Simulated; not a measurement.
P+, 14 electrons, occupied as [Ne] 3s2 4s2 (not the ground configuration).

Calculated with a radial shooting solver on a logarithmic mesh with Libxc functionals: non-relativistic Kohn-Sham, r2SCAN, spin-polarised, spherical densities, point nucleus; meta-GGA in the generalised Kohn-Sham scheme.

Energy parts (hartree):
| part | energy |
|---|---|
| total | -339.95289 |
| kinetic | 339.52611 |
| electron-nucleus | -798.79922 |
| Hartree | 141.70190 |
| exchange-correlation | -22.38168 |

Orbitals (lengths in bohr, moments of r in powers of bohr):
orbital  occ.  eigenvalue (hartree)   <1/r>
1s          2             -77.71985   14.56
2s          2              -7.39308   2.824
2p          6              -5.53865   2.713
3s          2              -1.17918  0.8019
3p          0              -0.79679  0.7037
3d          0              -0.31691  0.4613
4s          2              -0.30593  0.2975

The highest occupied level is 4s at -8.325 eV. The configuration is held as typed, so some empty levels lie below it. The electron density at the nucleus is 2195 e/bohr^3. The density falls to 0.001 e/bohr^3 at r = 5.45 bohr.

Timing: the calculation behind this needed 0.17 s on one thread of Arm Neoverse N1. The host was shared with other jobs.
